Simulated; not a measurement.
Zero-point energy: PBE against B3LYP (VWN5) for 7 period-3 main-group species (kcal/mol; each level at its own relaxed geometries; where no basis is named, def2-TZVP; DFT functionals carry a dispersion term only where D3 is named).

```json
[
 {"species": "F2H4OSi2 (SMILES O[Si@@H](F)[SiH2]F), singlet", "quantity": "harmonic zero-point energy", "PBE": "28.02", "B3LYP (VWN5)": "28.98", "PBE − B3LYP (VWN5)": "-0.96"},
 {"species": "C2H6Al2 (SMILES C=[C]([AlH2])[AlH2]), singlet", "quantity": "harmonic zero-point energy", "PBE": "35.26", "B3LYP (VWN5)": "36.47", "PBE − B3LYP (VWN5)": "-1.21"},
 {"species": "C3H10Si (SMILES CC[SiH2]C), singlet", "quantity": "harmonic zero-point energy", "PBE": "72.48", "B3LYP (VWN5)": "74.42", "PBE − B3LYP (VWN5)": "-1.93"},
 {"species": "C2H5NSi (SMILES N[SiH]1C=C1), singlet", "quantity": "harmonic zero-point energy", "PBE": "39.44", "B3LYP (VWN5)": "40.53", "PBE − B3LYP (VWN5)": "-1.08"},
 {"species": "CH8Si3, [SiH2]=C([SiH3])[SiH3] (C2v), singlet", "quantity": "harmonic zero-point energy", "PBE": "44.08", "B3LYP (VWN5)": "45.73", "PBE − B3LYP (VWN5)": "-1.65"},
 {"species": "C3H7Al (SMILES C=[CH][AlH][CH3]), singlet", "quantity": "harmonic zero-point energy", "PBE": "51.04", "B3LYP (VWN5)": "52.44", "PBE − B3LYP (VWN5)": "-1.40"},
 {"species": "[C3H11OSi]+ (SMILES C[Si](C)(C)[OH2+]), singlet", "quantity": "harmonic zero-point energy", "PBE": "83.03", "B3LYP (VWN5)": "84.99", "PBE − B3LYP (VWN5)": "-1.95"}
]
```

Over these rows PBE lies above B3LYP (VWN5) in 0 and below it in 7. Mean signed difference -1.45 kcal/mol (median -1.40), mean absolute 1.45 kcal/mol. Range: -1.95 ([C3H11OSi]+ (SMILES C[Si](C)(C)[OH2+]), singlet) to -0.96 (F2H4OSi2 (SMILES O[Si@@H](F)[SiH2]F), singlet); the mean absolute value is 2.8 % of the mean B3LYP (VWN5) value.

B3LYP (VWN5) is itself an approximate functional, so these are differences between two approximations. How the rows were picked: each rests on the lowest structure that B3LYP (VWN5) found for a species, here main-group singlets alone, and only if it has the bonds drawn (isomer and cluster sets apart). 98 such values of this class stand on points that pass the checks (modes over 15 cm⁻¹, clear bonding, no singlet with degenerate open orbitals and, where defined, T1 under 0.022 for singlets or 0.03 for open shells and <S²> within 0.1 of the pure value); species with a large T1 in CCSD(T) are not taken. For 92 of them PBE reaches like points (same bonds, angles within 12°, torsions within 30°, angle sums at three-coordinate atoms within 8°) that pass too; the other 6 are left out, so the spread may be understated. These 7, one a species, are a random draw from those not tabulated elsewhere. Differences are taken before rounding.

C2H6Al2 (SMILES C=[C]([AlH2])[AlH2]), singlet, C3H7Al (SMILES C=[CH][AlH][CH3]), singlet: The multiplicity was held at 1; other spin states were not compared, and one may lie lower.
